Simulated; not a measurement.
Reactions of CH₃Cl₃Ge (`[CH3][Ge]([Cl])([Cl])[Cl]`).

Isolated molecules relaxed with PBE0-D4/def2-TZVP; ΔE leaves out vibrations. CCSD(T)/CBS adds triple-zeta CCSD(T) − MP2 to the extrapolated MP2 energy (def2 sets, frozen cores). This one scheme is used for every species. def2 core potentials past Kr. For Br, Ge, In, Sn outer-core shells are correlated without core-valence functions, which leaves a few kJ/mol of doubt a bond. Scalar relativity is left out up to krypton. Each species was taken in one conformer, which may not be the lowest.

```
                                                                                                 reaction  CCSD(T)/CBS(def2) (kJ/mol)
`[CH3][Ge]([Cl])([Cl])[Cl]` + `[OH][Sn]([OH])([F])[F]` → `C[O][Sn]([OH])([F])[F]` + `[Cl][GeH]([Cl])[Cl]`                         116
                                          `[CH3][Ge]([Cl])([Cl])[Cl]` + H₂ → `[CH3][GeH]([Cl])[Cl]` + HCl                           ?
                                     `[CH3][Ge]([Cl])([Cl])[Cl]` + H₂O → `[OH][Ge]([Cl])([Cl])[Cl]` + CH₄                         -24
                        `[CH3][Ge]([Cl])([Cl])[Cl]` + `CC(Br)BS` → `[Cl][Ge]([Cl])([Cl])[Br]` + `CC(C)BS`                         -52
      `[CH3][Ge]([Cl])([Cl])[Cl]` + `C[SiH]([GeH3])C#N` → `N#[C][Ge]([Cl])([Cl])[Cl]` + `C[SiH](C)[GeH3]`                          63
                                                   `[CH3][Ge]([Cl])([Cl])[Cl]` → `Cl[CH2][GeH]([Cl])[Cl]`                           ?
                                    `[CH3][Ge]([Cl])([Cl])[Cl]` + NH₃ → `[NH2][Ge]([Cl])([Cl])[Cl]` + CH₄                         -12
          `[CH3][Ge]([Cl])([Cl])[Cl]` + `[CH3][InH][SH]` → `[SH][Ge]([Cl])([Cl])[Cl]` + `[CH3][InH][CH3]`                          94
                                                      `[CH3][Ge]([Cl])([Cl])[Cl]` → Cl₂ + `[CH3][Ge][Cl]`                           ?
              `[CH3][Ge]([Cl])([Cl])[Cl]` + `C/C([SiH3])=C\F` → `[SiH3][Ge]([Cl])([Cl])[Cl]` + `CC(C)=CF`                          18
```

(1) Fill in the missing values. (Best estimate.)

Largest T1 diagnostic: 0.015, for `[OH][Sn]([OH])([F])[F]`.

Results:

(1) The program gave: `[CH3][Ge]([Cl])([Cl])[Cl]` + H₂ → `[CH3][GeH]([Cl])[Cl]` + HCl: +55.2 kJ/mol; `[CH3][Ge]([Cl])([Cl])[Cl]` → `Cl[CH2][GeH]([Cl])[Cl]`: +163.4 kJ/mol; `[CH3][Ge]([Cl])([Cl])[Cl]` → Cl₂ + `[CH3][Ge][Cl]`: +431.0 kJ/mol.

Wall-clock times of runs on species here (2 to 14 atoms): PBE0-D4/def2-TZVP relaxation (27 runs), 0.15 to 31 s each on 2 to 4 threads, plus one NVIDIA H100 GPU for 2 of the runs; PBE0-D4/def2-TZVP vibrational analysis (23 runs), 0.15 s to 5.5 min each on 2 to 4 threads, plus one NVIDIA H100 GPU for one of the runs. They ran on various AMD EPYC, Arm Neoverse and Intel Xeon processors (where recorded). Some hosts and some GPUs were shared, so the times are rough. The program was a development build.
